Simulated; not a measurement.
Results of a calculation; reference values are marked as such.
Al III, 11 electrons, occupied as [He] 2s1 2p6 3s1 4s1 (not the ground configuration). Code: a radial shooting solver on a logarithmic mesh with Libxc functionals. Model: non-relativistic Kohn-Sham, PBE, spin-polarised, spherical densities, point nucleus; open shells are filled with parallel spins first.

Local quantities along the radius. ELF = 1/(1 + alpha^2) is the electron localisation function; alpha = (tau - tau_W)/tau_unif compares the Pauli kinetic energy density with that of the uniform gas (summed over spins).

```
   r/bohr * ELF (the largest magnitude, 1, reaches the edge; | marks zero)
  0.00738 |                                                      *
 0.009609 |                                                      *
  0.01241 |                                                      *
  0.01603 |                                                      *
  0.02088 |                                                      *
  0.02697 |                                                      *
  0.03512 |                                                      *
  0.04537 |                                                      *
  0.05907 |                                                      *
  0.07631 |                                                     *
  0.09936 |                                                   *
   0.1283 |                                         *
   0.1658 |                    *
   0.2159 |            *
   0.2789 |                   *
   0.3631 |                                   *
   0.4691 |                                          *
   0.6108 |                                           *
    0.789 |                                   *
    1.027 |            *
    1.327 |       *
    1.714 |                                 *
    2.232 |             *
    2.883 |*
    3.755 |                        *
     4.85 |                                                     *
    6.315 |                                                      *
    8.158 |                                                      *
    10.62 |                                                      *
```

On this mesh the ELF has minima near r = 0.22, 1.2, 2.9 bohr, which separate the shells, and maxima near 0.53 (0.80), 2.0 (0.64).

Time and hardware: the calculation behind this took 0.11 s of wall time on one thread (processor not recorded).
